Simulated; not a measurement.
Input (r2SCAN/def2-TZVPD):

Input:
```yaml
crystal:
  periodic: [false, false, false]
  atoms:
    - {symbol: Zn, position_ang: [-0.35662410, -0.64163584, -0.28468032]}
    - {symbol: S, position_ang: [0.57711211, 1.17392582, 0.45907469]}
    - {symbol: H, position_ang: [1.46492907, 0.46626226, 1.19521433]}
basis:
  gaussian:
    orbitals: def2-TZVPD
hamiltonian:
  xc: {name: r2SCAN}
magnetization: {spin_polarized: true, initial_magnetization: 1}
```

Output:

```
Functional definition: r2SCAN
integrals: 0.04 GiB planned
808 factors; their error is unknown
mean field: 0.38 GiB planned
mean field evaluation 1: about -59267.7744 eV, gradient 3.0e1 eV
mean field evaluation 2: about -59252.7736 eV, gradient 7.3e1 eV
mean field evaluation 4: about -59270.5627 eV, gradient 4.2e0 eV
mean field evaluation 8: about -59270.6356 eV, gradient 1.1e-1 eV
mean field evaluation 16: about -59270.6356 eV, gradient 7.0e-5 eV
mean field -59270.63563031 eV, -2178.1556843341 hartree, gradient 7.0e-5 eV, S^2 0.755224; 0 other end points of the search recorded, 0 dependent functions left out
reference -59270.63565127 eV, -2178.1556851044 hartree; 24, 23 occupied and 82, 83 virtual orbitals, 808 factors
Total energy: -59270.63565127 eV, -2178.1556851044 hartree
```

This state (charge 0, doublet) is run at the relaxed geometry of the species with charge 1 and multiplicity 1.
